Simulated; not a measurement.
**Worked example: C4H9Br + NH3 → C4H11N + HBr**

Species: C4H9Br (1-bromobutane) `CCCCBr`, singlet; NH3 (ammonia) `N`, singlet; C4H11N (butylamine) `CCCCN`, singlet; HBr, singlet. The partners trade Br for NH2: C–Br and H–NH2 bonds give way to C–NH2 and H–Br.

Shapes, held fixed at every level: PBE0-D4/def2-TZVP. Flexible molecules stand in one conformer, not always the lowest. Programs: an electronic-structure code. Electronic energies: no zero-point or thermal term.

At CCSD(T)/def2-TZVPP; 1 Eh = 2625.50 kJ/mol:

| species | energy (Eh) |
| --- | --- |
| C4H9Br | -2730.266627 |
| NH3 | -56.475945 |
| C4H11N | -213.422660 |
| HBr | -2573.308574 |

Q: Work out ΔE of the reaction at this level.

A: 
1. Products less reactants: (-213.422660) + (-2573.308574) − [(-2730.266627) + (-56.475945)] = 0.011338 Eh = +29.8 kJ/mol.

Other levels give +26.5 (HF/def2-TZVPP) to +35.0 kJ/mol (MP2/def2-TZVPP). No measured value is set beside it here. Relativity is left out for Br. Outer-core shells of Br are correlated in most correlated rows, in sets that cover them unevenly.

Time and hardware: 19 timed runs behind this (inputs of 2 to 16 atoms) needed 0.74 s to 2.9 min of wall time each (median 4 s), on 2 to 4 threads of AMD EPYC 7R13 or Intel Xeon 6975P-C, plus one NVIDIA H100 GPU for 5 of the runs. The hosts and some GPUs were shared, and the program was a development build.
